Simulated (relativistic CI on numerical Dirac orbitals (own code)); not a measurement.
# Electric-dipole transitions in Cf15+

These numbers are calculated, not measured: Dirac-Coulomb-Breit CI, orbitals from a KLI potential per configuration, model QED (radiative potential, 1s self-energy scaled to tabulated hydrogen-like ionisation energies), unscaled Slater integrals (own radial code, finite nucleus).

CI space (outside the closed core [Xe] 4f14): 5d10 5f3 6s2, 5d10 5f2 6s2 6p, 5d10 5f3 6s 6p, 5d10 5f5, 5d10 5f4 6s, 5d10 5f2 6s 6p2, 5d10 5f 6s2 6p 6d, 5d10 5f3 6s 6d, 5d10 5f4 6p, 5d10 5f2 6s2 6d, 5d10 5f2 6s2 5g, 5d10 5f 6s2 6p 7s, 5d9 5f4 6s2, 5d10 5f 6s2 5g 6p, 5d10 5f3 6s 6f, 5d10 5f2 6s2 7s, 5d10 5f4 6d, 5d10 5f2 6s2 7p, 5d10 5f2 6s2 6f, 5d10 5f4 7s, 5d10 5f 6s2 6p 6g, 5d10 5f3 6s 7s, 5d10 5f2 6s2 8s, 5d10 5f 6s2 6f 7s, 5d10 5f 6s2 6p2, 5d10 6s2 6p3, 5d10 5f 6s 6p3, 5d10 5f 6s 6p2 6d, 5d10 6s2 6p2 6d, 5d10 6s2 5g 6p2, 5d10 5f 6s2 6d2, 5d10 6s2 6p 6d2, 5d10 5f 6s 6p 6d2, 5d10 5f 6s 6d3, 5d10 6s2 6d3, 5d10 6s2 5g 6d2, 5d10 5f 6s2 7s2, 5d10 6s2 6p 7s2, 5d10 5f 6s 6p 7s2, 5d10 5f 6s 6d 7s2, 5d10 6s2 6d 7s2, 5d10 6s2 5g 7s2, 5d10 5f3 7s2, 5d10 5f2 6p 7s2, 5d10 5f2 6d 7s2, 5d10 5f2 5g 7s2. Double excitations out of closed p, d and f shells are left out; levels of such configurations are missing from the list, as are those of other unlisted configurations, and high levels can miss mixing partners.

```
λ vac (Å)                          Lower                          Upper   A (s⁻¹)        gf  Branching (%)
   384.67    5d10 5f2 6s2 6p 4I°_9/2 [2]    5d10 5f3 6s 6p 4H_9/2 [137]  1.52e+08  3.36e-02            5.2
   400.71    5d10 5f 6s2 6p2 2F°_5/2 [1]    5d10 5f2 6s 6p2 4F_5/2 [98]  1.34e+08  1.94e-02            3.3
   401.90    5d10 5f2 6s2 6p 4G°_5/2 [4]   5d10 5f2 6s 6p2 2F_5/2 [144]  2.94e+08  4.27e-02            5.8
   406.69    5d10 5f2 6s2 6p 4I°_9/2 [2]   5d10 5f2 6s 6p2 4F_9/2 [112]  1.44e+08  3.56e-02            3.9
   411.62  5d10 5f2 6s2 6p 4G°_11/2 [12]  5d10 5f2 6s 6p2 2H_11/2 [182]  8.15e+08  2.49e-01           19.7
   413.03  5d10 5f2 6s2 6p 2I°_13/2 [13]  5d10 5f2 6s 6p2 2H_11/2 [182]  7.48e+08  2.30e-01           18.1
   417.16    5d10 5f2 6s2 6p 4H°_7/2 [5]   5d10 5f2 6s 6p2 2H_9/2 [129]  5.19e+08  1.35e-01           11.8
   421.51    5d10 5f2 6s2 6p 4G°_7/2 [9]   5d10 5f2 6s 6p2 2F_5/2 [144]  1.39e+09  2.22e-01           27.2
   423.03   5d10 5f2 6s2 6p 2H°_9/2 [22]    5d10 5f3 6s 6p 4H_7/2 [201]  7.33e+08  1.57e-01           21.0
   425.34  5d10 5f2 6s2 6p 2I°_13/2 [13]   5d10 5f3 6s 6p 4H_11/2 [170]  7.53e+08  2.45e-01           36.4
   430.63   5d10 5f2 6s2 6p 4I°_11/2 [7]   5d10 5f2 6s 6p2 2H_9/2 [129]  2.28e+09  6.34e-01           51.9
   432.69    5d10 5f2 6s2 6p 4G°_5/2 [4]    5d10 5f3 6s 6p 6G_3/2 [113]  9.25e+08  1.04e-01           60.2
   434.36   5d10 5f2 6s2 6p 2H°_9/2 [22]    5d10 5f3 6s 6p 4F_7/2 [187]  1.82e+09  4.12e-01           52.2
   438.23  5d10 5f2 6s2 6p 2I°_13/2 [13]   5d10 5f3 6s 6p 4I_11/2 [155]  1.07e+09  3.71e-01           32.5
   438.75    5d10 5f2 6s2 6p 4I°_9/2 [2]    5d10 5f2 6s 6p2 4H_9/2 [94]  1.74e+09  5.02e-01           39.9
   440.49  5d10 5f2 6s2 6p 4G°_11/2 [12]   5d10 5f3 6s 6p 4K_11/2 [148]  4.24e+08  1.48e-01           13.2
   442.10  5d10 5f2 6s2 6p 2I°_13/2 [13]   5d10 5f3 6s 6p 4K_11/2 [148]  5.75e+08  2.02e-01           17.9
   452.09    5d10 5f2 6s2 6p 4I°_9/2 [2]    5d10 5f2 6s 6p2 4H_7/2 [89]  3.44e+09  8.44e-01           74.2
   455.51   5d10 5f2 6s2 6p 2F°_5/2 [18]    5d10 5f3 6s 6p 6P_3/2 [156]  1.41e+09  1.75e-01           46.1
   456.29   5d10 5f2 6s2 6p 4I°_11/2 [7]  5d10 5f2 6s 6p2 4H_11/2 [108]  1.68e+09  6.28e-01           42.1
   457.99   5d10 5f2 6s2 6p 2F°_7/2 [14]    5d10 5f3 6s 6p 6G_7/2 [136]  5.62e+08  1.41e-01           20.1
   461.27    5d10 5f 6s2 6p2 2F°_7/2 [3]    5d10 5f2 6s 6p2 4H_7/2 [89]  1.11e+08  2.84e-02            2.4
   463.60    5d10 5f2 6s2 6p 4G°_5/2 [4]    5d10 5f2 6s 6p2 4F_5/2 [98]  1.49e+09  2.87e-01           36.9
   465.16  5d10 5f2 6s2 6p 2I°_13/2 [13]  5d10 5f2 6s 6p2 4H_13/2 [131]  1.67e+09  7.60e-01           41.5
   470.40   5d10 5f2 6s2 6p 4D°_1/2 [17]   5d10 5f2 6s 6p2 4P_1/2 [135]  3.07e+09  2.04e-01           75.7
   477.18  5d10 5f2 6s2 6p 2H°_11/2 [25]   5d10 5f3 6s 6p 4I_11/2 [155]  3.50e+08  1.43e-01           10.6
   479.25    5d10 5f2 6s2 6p 4G°_5/2 [4]    5d10 5f2 6s 6p2 4F_3/2 [92]  2.29e+09  3.15e-01           71.1
   487.69    5d10 5f2 6s2 6p 4H°_7/2 [5]    5d10 5f2 6s 6p2 4H_7/2 [89]  1.02e+09  2.92e-01           22.0
   489.32   5d10 5f2 6s2 6p 2F°_7/2 [14]   5d10 5f2 6s 6p2 4F_9/2 [112]  9.63e+08  3.46e-01           25.9
   489.53   5d10 5f2 6s2 6p 4I°_11/2 [7]    5d10 5f2 6s 6p2 4H_9/2 [94]  4.60e+08  1.65e-01           10.5
```

Terms are leading LS components. Brackets give the number of a level in order of energy, since labels repeat. The list gives strong lines, with weight on those to low levels, without lines whose two gauges differ by over a factor of 2.5, among the lowest 400 of 9763 levels, so that lines to higher ones, which can be the strongest, are missing. Levels whose partners in the same complex of configurations lie outside the list can be far off, and so can their lines. Rates are taken at the computed energies, electric ones in the length gauge.

At this charge transitions that keep the count of f electrons are usually good to a few per cent. Terms inside the open d or f shell come out 10 to 20 % too wide with unscaled integrals. Levels and lines within the n = 5 or 6 shells can be off by up to 10 % or somewhat more, and those that change n by about 2 %, since core polarisation is missing. Levels that differ in their count of f electrons can be misplaced by several ten thousand cm⁻¹, since the correlation energy of f electrons is missing or only estimated; rates across such gaps can be off by orders of magnitude. The computed lowest level isn't the tabulated ground level, which NIST ASD gives as 5f3 °; for such ions that label comes from theory and may be the wrong one.

Question: From the table, what is the radiative lifetime of 5d10 5f2 6s 6p2 4H_7/2?

Answer: The listed rates from this level add up to about 4.58e+09 s⁻¹, 99 % of its decay; with all channels τ = 2.15e-10 s.

LS names give the leading component of a level, which can be under half, so a name can repeat, a term be missing and a line seem to break the LS rules.

Cost: the run behind this took 15 s of wall time on one thread of Arm Neoverse V1. The host was shared with other jobs.
